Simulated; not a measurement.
All-electron atom: Ni2+ in [Ne] 3s2 3p4 3d10 (not the ground configuration).

All-electron calculation, Dirac Kohn-Sham, OLYP, spin-unpolarised, spherical densities, finite nucleus; open shells fill j = l - 1/2 first; Fermi nuclear charge, rms radius 3.7757 fm. Program: a radial shooting solver on a logarithmic mesh with Libxc functionals.

Energy parts (Ry):
part                       energy
total                 -3031.32843
kinetic                3080.48744
electron-nucleus      -7243.90751
Hartree                1258.56856
exchange-correlation   -126.47692

Orbitals (lengths in bohr, moments of r in powers of bohr; r(max) is where P^2 peaks):
orbital,occ.,eigenvalue (Ry),<r>,r(max),small-component weight
1s1/2,2,-605.5993,0.05408,0.03540,1.02e-02
2s1/2,2,-73.91436,0.2444,0.2044,1.91e-03
2p1/2,2,-64.76478,0.2127,0.1628,1.90e-03
2p3/2,4,-63.47383,0.2159,0.1654,1.87e-03
3s1/2,2,-9.78738,0.7382,0.6391,4.22e-04
3p1/2,2,-6.97820,0.7678,0.6411,3.78e-04
3p3/2,2,-6.81505,0.7776,0.6488,3.70e-04
3d3/2,4,-2.22597,0.9397,0.6256,2.54e-04
3d5/2,6,-2.20719,0.9450,0.6283,2.52e-04

The highest occupied level is 3d5/2 at -30.030 eV. The density falls to 0.001 e/bohr^3 at r = 2.99 bohr.

Run time: the calculation behind this took 0.09 s on one thread (processor not recorded).
